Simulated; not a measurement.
Consider the formal exchange of groups at the Si–F bond: `F[SiH](F)Br` + `OC(O)N[SiH3]` → `F[SiH](Br)N[SiH3]` + `OC(O)F`.

Computed with an electronic-structure code on PBE0-D4/def2-TZVP structures; ΔE is electronic, products minus reactants. CCSD(T)/CBS is the MP2 limit (def2-TZVPP, def2-QZVPP) plus CCSD(T) − MP2 in def2-TZVPP, frozen cores. DFT in def2-TZVPP. For Br outer-core shells are correlated without core-valence functions, which leaves a few kJ/mol of doubt a bond. Scalar relativity is left out up to krypton. Each species was taken in one conformer, which may not be the lowest.

`F[SiH](F)Br`:

```xyz
5

F     1.301   -0.282   -0.895
Si    0.084    0.088    0.038
F     0.406   -0.461    1.482
Br   -1.717   -0.890   -0.714
H    -0.074    1.545    0.089
```

`OC(O)N[SiH3]`:

Cartesian coordinates in Å:
```
O 0.454 -1.829 -0.306
C -0.335 -0.850 0.295
O -0.681 -1.350 1.562
N 0.373 0.375 0.387
Si 0.344 1.575 -0.859
H 0.058 -2.684 -0.108
H -1.247 -0.672 -0.299
H -1.144 -0.650 2.031
H 1.232 0.253 0.910
H -1.078 1.765 -1.245
H 1.120 1.244 -2.086
H 0.904 2.823 -0.280
```

`F[SiH](Br)N[SiH3]`:

```xyz
10

F    -0.331   -2.059    1.504
Si    0.656   -0.956    0.919
Br    2.005   -0.424    2.584
N    -0.157    0.432    0.386
Si   -0.688    0.800   -1.226
H     1.401   -1.577   -0.186
H    -0.391    1.107    1.102
H    -2.168    0.905   -1.300
H    -0.108    2.086   -1.693
H    -0.220   -0.312   -2.089
```

`OC(O)F`:

```xyz
7

O     0.892    0.795    0.065
C    -0.300    0.154   -0.206
O    -0.412   -1.060    0.414
F    -0.309    0.005   -1.557
H     0.938    0.942    1.015
H    -1.181    0.739    0.079
H     0.372   -1.576    0.188
```

| level | ΔE (kJ/mol) |
| --- | --- |
| r2SCAN-D4 | 54.7 |
| r2SCAN | 54.9 |
| MP2/def2-QZVPP | 63.8 |
| MP2/CBS(def2) | 64.3 |

Question: What does CCSD(T)/CBS give? (Estimate.)

Answer: Computed: +60.5 kJ/mol. The listed levels differ from it by -5.8, -5.6, 3.3, 3.8 kJ/mol.

Largest T1 diagnostic among the species: 0.011.

In def2-TZVPP, CCSD(T) changes the Hartree–Fock value by +5.5 kJ/mol (the triples alone add −0.2 kJ/mol) and MP2 changes it by +9.2 kJ/mol.

CCSD(T)/CBS has its own doubt, a few kJ/mol and more with outer-core shells, so smaller differences from it don't rank the levels.

Wall-clock times of runs on species here (5 to 12 atoms): PBE0-D4/def2-TZVPP single point (4 runs), 2.1 to 4.6 s each on 2 to 4 threads; r2SCAN-D4/def2-TZVPP single point (4 runs), 3.7 to 7.5 s each on 2 to 4 threads; MP2/def2-QZVPP single point (4 runs), 12 to 34 s each on 2 to 4 threads; PBE0-D4/def2-TZVP relaxation (4 runs), 15 to 76 s each on 2 to 4 threads; PBE0-D4/def2-TZVP vibrational analysis (2 runs), 60 to 79 s each on 2 threads; CCSD(T)/def2-TZVPP single point (4 runs), 40 s to 5.1 min each on 2 to 4 threads. The processor was Arm Neoverse V1 (where recorded). Some hosts were shared with other jobs. The program was a development build.
